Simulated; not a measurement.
C$_{4}$H$_{12}$BN$_{2}$, charge +1, singlet, geometry from GFN2-xTB (a state made from the parent by changing its charge); the program with PBE0/STO-3G.

Here is a job for the program.
Input:
```yaml
crystal:
  periodic: [false, false, false]
  atoms:
    - {symbol: C, position_ang: [2.01675886, 0.23151168, 1.38294083]}
    - {symbol: N, position_ang: [1.32234324, -0.02205322, 0.12666687]}
    - {symbol: C, position_ang: [2.23379594, -0.30239981, -0.97578143]}
    - {symbol: B, position_ang: [0.00000000, 0.00000000, -0.00000000]}
    - {symbol: N, position_ang: [-1.32234324, 0.02205322, -0.12666687]}
    - {symbol: C, position_ang: [-2.08024947, 1.21961586, -0.46748114]}
    - {symbol: C, position_ang: [-2.17030533, -1.14872773, 0.06032174]}
    - {symbol: H, position_ang: [2.68147743, 1.08821617, 1.26584784]}
    - {symbol: H, position_ang: [1.30842488, 0.43639747, 2.18144032]}
    - {symbol: H, position_ang: [2.61577666, -0.63962242, 1.65090944]}
    - {symbol: H, position_ang: [1.68350291, -0.48629500, -1.89484443]}
    - {symbol: H, position_ang: [2.90123465, 0.54761311, -1.12243654]}
    - {symbol: H, position_ang: [2.83553388, -1.18022548, -0.73737493]}
    - {symbol: H, position_ang: [-2.63374307, 1.05025871, -1.39185504]}
    - {symbol: H, position_ang: [-1.41814776, 2.07140480, -0.59936580]}
    - {symbol: H, position_ang: [-2.79208370, 1.43977688, 0.32896425]}
    - {symbol: H, position_ang: [-1.57378004, -2.02150728, 0.31276991]}
    - {symbol: H, position_ang: [-2.72492761, -1.34776757, -0.85743715]}
    - {symbol: H, position_ang: [-2.88326824, -0.95824940, 0.86338214]}
basis:
  gaussian:
    orbitals: STO-3G
hamiltonian:
  xc: pbe0
total_charge: 1
```

What the program printed (banner, timings and long lists left out):

```
Functional definition: PBE0
656 factors; integrals over basis functions are off by at most 8.2e-5 eV
mean field evaluation 1: about -7888.3080 eV, gradient 1.7e1 eV
mean field evaluation 2: about -7887.5492 eV, gradient 2.5e1 eV
mean field evaluation 4: about -7889.2124 eV, gradient 3.6e-1 eV
mean field evaluation 8: about -7889.1458 eV, gradient 1.0e-2 eV
mean field -7889.14578293 eV, -289.9207600677 hartree, gradient 4.1e-5 eV, S^2 0.000000; 0 other end points of the search recorded, 0 dependent functions left out
reference -7889.14580912 eV, -289.9207610302 hartree; 27, 27 occupied and 20, 20 virtual orbitals, 656 factors
Total energy: -7889.14580912 eV, -289.9207610302 hartree
```
